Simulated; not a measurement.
The dubnium ion Db2+, configuration [Rn] 5f14 6d2 7s1.

Method: Dirac Kohn-Sham, PBEsol, spin-unpolarised, spherical densities, point nucleus; open shells are shared between the two j in proportion to 2j + 1; computed with a radial shooting solver on a logarithmic mesh with Libxc functionals.

Energy parts (hartree):
part                        energy
total                  -39782.9312
kinetic                 53884.0967
electron-nucleus      -107473.5899
Hartree                 14415.2917
exchange-correlation     -608.7296

Orbitals (lengths in bohr, moments of r in powers of bohr):
orbital  occ.  eigenvalue (hartree)      <r^2>
1s1/2       2             -5945.386  0.0001743
2s1/2       2             -1171.912   0.002511
2p1/2       2             -1133.493   0.001672
2p3/2       4             -854.5807   0.002826
3s1/2       2             -308.2387    0.01644
3p1/2       2             -291.0358    0.01456
3p3/2       4             -224.5729    0.02057
3d3/2       4             -199.3205    0.01517
3d5/2       6             -187.1298    0.01672
4s1/2       2             -84.95077    0.07446
4p1/2       2             -76.96656    0.07314
4p3/2       4             -58.52924    0.09810
4d3/2       4             -46.50175    0.09437
4d5/2       6             -43.34694     0.1017
4f5/2       6             -27.50125    0.08964
4f7/2       8             -26.60024    0.09295
5s1/2       2             -20.85304     0.2968
5p1/2       2             -17.47780     0.3136
5p3/2       4             -12.48333     0.4207
5d3/2       4              -7.69049     0.4945
5d5/2       6              -6.96595     0.5364
6s1/2       2              -3.72292      1.375
6p1/2       2              -2.65780      1.663
6p3/2       4              -1.81378      2.452
5f5/2       6              -1.55725     0.9382
5f7/2       8              -1.43457     0.9970
7s1/2       1              -0.76253      8.427
6d3/2     0.8              -0.72043      5.032
6d5/2     1.2              -0.66513      5.658
7p1/2       0              -0.54647      11.78
7p3/2       0              -0.44360      16.38

The highest occupied level is 6d5/2 at -18.099 eV. Summed over all electrons, <r^2> = 60.11 bohr^2, which gives a Langevin (diamagnetic) susceptibility term of -47.6 x 10^-6 cm^3/mol.

Timing: the run behind this took 0.28 s on one thread (processor not recorded).
